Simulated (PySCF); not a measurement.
The PySCF input:
```python
from pyscf import gto, scf, dft

mol = gto.Mole()
mol.atom = '''
    C    -0.000000   -0.000000   -0.171462
    H     0.000000    0.000000    1.028772
'''
mol.basis = 'def2-svp'
mol.charge = 1
mol.spin = 0
mol.verbose = 4
mol.build()

mf = dft.RKS(mol)
mf.xc = 'b3lyp'
mf.kernel()
```

Task: What does this run give for the nuclear repulsion energy, HOMO-LUMO gap, HOMO energy, Mulliken (on the basis functions themselves) charges in atom order?

Result: 
- nuclear repulsion energy = 2.6454 Eh
- HOMO-LUMO gap = 4.64 eV
- HOMO energy = -19.49 eV
- Mulliken (on the basis functions themselves) charges in atom order = C1 0.74, H2 0.26
